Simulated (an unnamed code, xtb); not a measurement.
**Two structures of C5H7AlO**

Structure X: a singlet given by its coordinates. Structure Y: a singlet given by its coordinates. Both are isolated molecules in the gas phase, relaxed with PBE-D3(BJ)/def2-SVP.

X (Å):

```xyz
14

C     0.9550   -1.0155    1.1625
C     1.0341   -0.3285    0.1283
C     0.8587    0.3932   -1.0674
C    -0.4153    0.3597   -1.6074
C    -1.9619    0.6798    1.9394
Al   -1.3766   -0.7560    0.7424
O    -1.4237   -0.2369   -1.0241
H     1.1093   -1.7047    1.9849
H     1.6847    0.9424   -1.5381
H    -0.6296    0.8560   -2.5750
H    -1.7101   -2.3078    0.9331
H    -1.4753    1.6451    1.6861
H    -1.7245    0.4536    3.0007
H    -3.0605    0.8368    1.8795
```

Close contacts (Å): C1–C2 1.24, C1–Al6 2.38, C2–C3 1.41, C2–Al6 2.52, C3–C4 1.38, C4–O7 1.31, C5–Al6 1.96, Al6–O7 1.84, C1–H8 1.08, C3–H9 1.10, C4–H10 1.11, C5–H12 1.11, C5–H13 1.11, C5–H14 1.11, Al6–H11 1.60.

Y (Å):

| atom | x (Å) | y (Å) | z (Å) |
| --- | --- | --- | --- |
| C | -0.2808 | 0.7017 | 3.0279 |
| C | 0.1380 | -0.5298 | 2.9739 |
| C | 0.9977 | -1.5090 | 2.5962 |
| C | -0.6304 | -0.2533 | -0.7069 |
| C | 0.5037 | 0.4714 | -0.8198 |
| Al | 1.3849 | 0.8323 | 1.9147 |
| O | 1.2959 | 0.9071 | 0.1760 |
| H | -1.1530 | 1.1768 | 3.4896 |
| H | 0.7827 | -2.1236 | 1.7041 |
| H | 1.7775 | -1.8707 | 3.2881 |
| H | 2.7571 | 1.2704 | 2.5605 |
| H | -1.1770 | -0.5485 | -1.6132 |
| H | -1.0458 | -0.5475 | 0.2697 |
| H | 0.8802 | 0.7653 | -1.8195 |

Close contacts (Å): C1–C2 1.30, C1–Al6 2.01, C2–C3 1.36, C2–Al6 2.13, C3–Al6 2.47, C4–C5 1.35, C5–O7 1.35, Al6–O7 1.74, C1–H8 1.10, C3–H9 1.10, C3–H10 1.10, C4–H12 1.10, C4–H13 1.10, C5–H14 1.11, Al6–H11 1.58.

Problem. Which of the two would you expect CCSD(T)/def2-SVP + ΔMP2/def2-TZVPP electronic energies to favour?

Solution. Structure X; the calculation gives E(Y) − E(X) = +9.5 kcal/mol.

Level by level:

```csv
level,geometry,E(Y) − E(X) (kcal/mol),departure from the last row (kcal/mol),"job, with rough time for the two"
PBE-D3(BJ)/def2-SVP,PBE-D3(BJ)/def2-SVP,+10.9,+1.3,"optimisation, 1.8 min"
HF/def2-SVP,PBE-D3(BJ)/def2-SVP,+10.6,+1.1,part of the CCSD(T) run
MP2/def2-SVP,PBE-D3(BJ)/def2-SVP,+13.6,+4.0,part of the CCSD(T) run
CCSD(T)/def2-SVP,PBE-D3(BJ)/def2-SVP,+10.4,+0.9,single point
CCSD(T)/def2-SVP + ΔMP2/def2-TZVPP,PBE-D3(BJ)/def2-SVP,+9.5,,"single point, 51 s"
```

The levels shown agree on the order. The largest departure from CCSD(T)/def2-SVP + ΔMP2/def2-TZVPP is that of MP2/def2-SVP, 4.0 kcal/mol. A small imaginary or near-zero mode remains, so no thermal terms are given. Levels run at GFN2-xTB geometries aren't shown. The last row adds to CCSD(T) the change of the MP2 difference between the two basis sets, here −0.9 kcal/mol.

The correlated steps freeze 11 core orbitals. Programs: unnamed code, xtb 6.7.1; the last row on 2 threads of Intel(R) Xeon(R) 6975P-C (Granite Rapids) on a shared host.

Wall time of the runs with 14 atoms in the input: unnamed code (10 runs), 0.3 to 62 s each. They ran on 2 threads of Intel Xeon 6975P-C (Granite Rapids). The machines were shared, and the unnamed code was a development build.
